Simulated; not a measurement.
Results of a calculation; reference values are marked as such.
Question: Species: Am85+. Configuration: [Ne]. Level of theory: scalar-relativistic Kohn-Sham, PBEsol, spin-polarised, spherical densities, finite nucleus; Fermi nuclear charge, rms radius 5.9048 fm (a radial shooting solver on a logarithmic mesh with Libxc functionals). Some entries of the table are withheld. Estimate them.

orbital,occ.,eigenvalue (eV),<r^2> (bohr^2),<1/r> (bohr^-1)
1s,2,-134400.5,0.0002386,130.0
2s,2,(1),(2),(3)
2p,6,(4),0.003107,25.53
3s,0,(5),(6),12.45
3p,0,-12102.41,0.02008,10.87

Answer: 
(1) 2s eigenvalue (eV): -32271.48
(2) 2s <r^2> (bohr^2): 0.003458
(3) 2s <1/r> (bohr^-1): 31.09
(4) 2p eigenvalue (eV): -28081.38
(5) 3s eigenvalue (eV): -13313.45
(6) 3s <r^2> (bohr^2): 0.01941

Time and hardware: the calculation behind this took 0.08 s of wall time on one thread (processor not recorded).
